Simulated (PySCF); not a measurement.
Labels have come off several samples. The candidates:

A. SMILES C=Cn1ccc(C#N)n1
B. SMILES C#Cc1nnn(CC)c1C
C. SMILES CN(C)/P=P/CCP
D. 1,2-Dimethyl-1,2-Diazetidine (CN1CCN1C)

Spectrum 1. $^{1}$H NMR (500 MHz, computed): δ 4.36 (q, 2H), 2.99 (s, 1H), 2.50 (s, 3H), 1.40 (t, 3H). $^{13}$C{$^{1}$H} NMR (computed): δ 144.4 (C), 133.8 (C), 91.0 (CH), 79.6 (C), 44.7 (CH2), 18.5 (CH3), 10.2 (CH3).

Spectrum 2. $^{1}$H NMR (500 MHz, computed): δ 3.35 (m, 6H), 2.77 (m, 2H), 2.73 (m, 2H), 2.02 (m, 2H). $^{13}$C{$^{1}$H} NMR (computed): δ 48.8 (CH3), 40.7 (CH2), 24.7 (CH2).

Spectrum 3. $^{1}$H NMR (500 MHz, computed): δ 3.24 (s, 4H), 2.40 (s, 6H). $^{13}$C{$^{1}$H} NMR (computed): δ 52.3 (CH2), 48.0 (CH3).

Spectrum 4. $^{1}$H NMR (500 MHz, computed): δ 7.32 (m, 1H), 6.99 (m, 1H), 6.87 (m, 1H), 6.73 (m, 1H), 5.40 (m, 1H). $^{13}$C{$^{1}$H} NMR (computed): δ 136.4 (CH), 134.4 (CH), 132.0 (C), 121.6 (CH), 119.2 (C), 112.7 (CH2).

PySCF calculation with shieldings: GIAO PBE0/pcSseg-1 and GFN2-xTB structure; single conformer, isolated molecule, non-relativistic, averaged over atoms made equivalent by symmetry, fast rotation or ring inversion.

References, each an isolated molecule treated in the same way: $^{1}$H and $^{13}$C against TMS. Splittings of carbon signals by F and P are missing where no couplings were computed. Where no couplings were computed, multiplicities follow the n + 1 count of equivalent neighbours, and m marks all less simple cases (inequivalent or close neighbours, rings, F or P nearby). Shifts are as computed. Against solution values, carbons near 30 ppm lie about +3 ppm off and those near 130 ppm about +5 ppm. Of 1211 compounds with measured shifts, 218 miss one by over three times the rms of a fit or turn the order of signals round; such compounds aren't used in these exercises.

Which spectrum belongs to which compound?

## Answers

1–B, 2–C, 3–D, 4–A.

- Spectrum 1 (B): 7 $^{13}$C signals; δC 91.0 is a terminal alkyne carbon; δC 79.6 is an alkyne carbon.
- Spectrum 2 (C): 3 $^{13}$C signals; δC 48.8 is a methyl carbon bonded to N; δH 3.35 is the hydrogen on a methyl carbon bonded to N.
- Spectrum 3 (D): 2 $^{13}$C signals; δC 52.3 is an sp3 CH2 bonded to N; δC 48.0 is a methyl carbon bonded to N.
- Spectrum 4 (A): 6 $^{13}$C signals; δC 136.4 is an alkene CH; δC 119.2 is a nitrile carbon.

Time and hardware: 4 timed runs behind this (PBE0/pcSseg-1 NMR shielding; inputs of 14 to 20 atoms) took 20 s to 1.8 min of wall time each, on one thread of Arm Neoverse V1 or Intel Xeon 6975P-C (where recorded). Some hosts were shared with other jobs, which can slow a run.
